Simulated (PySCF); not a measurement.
## Computed vibrations of La(CN)3

La(CN)3 (singlet). PySCF 2.14.0, RKS BP86, La def2-SVP with ECP46, C def2-SVP, N def2-SVP; non-relativistic Hamiltonian with scalar-relativistic core potentials where named; density fitting; no spin-orbit coupling. Central differences of gradients.

```xyz
7

La    0.0000    0.0000    0.0000
C     2.4941    0.0000    0.0000
N     3.6761    0.0000    0.0000
C    -1.2471    2.1600    0.0000
N    -1.8380    3.1836    0.0000
C    -1.2471   -2.1600    0.0000
N    -1.8380   -3.1836    0.0000
```

Run from Python with OMP_NUM_THREADS=2. Where DIIS fails, smearing, a level shift and second-order steps follow.
It took 65 s on 2 threads of Arm Neoverse N1 (shared host).

Q: What are the harmonic wavenumbers and infrared intensities?

A: Modes are labelled in D3h; negative numbers are unstable modes, those under 60 cm⁻¹ near the noise; a finer grid moves soft modes by up to 10 cm⁻¹.
```csv
cm⁻¹,km/mol,symmetry
-50,–,a2''
46,8.1,e'
46,8.1,e'
71,0.1,a2''
101,0.0,e''
101,0.0,e''
122,0.0,a2'
207,0.0,e'
207,0.0,e'
318,0.0,a1'
348,139.3,e'
348,139.3,e'
2152,147.0,e'
2152,147.0,e'
2155,0.0,a1'
```

Q: Is this a minimum?

A: Probably not: 1 unstable, though so soft as to be near the noise; the lowest moves the atoms so:
```
La   0.00  0.00 -0.21
C    0.00  0.00  0.49
N    0.00  0.00  0.28
C    0.00  0.00  0.49
N    0.00  0.00  0.28
C    0.00  0.00  0.49
N    0.00  0.00  0.28
```
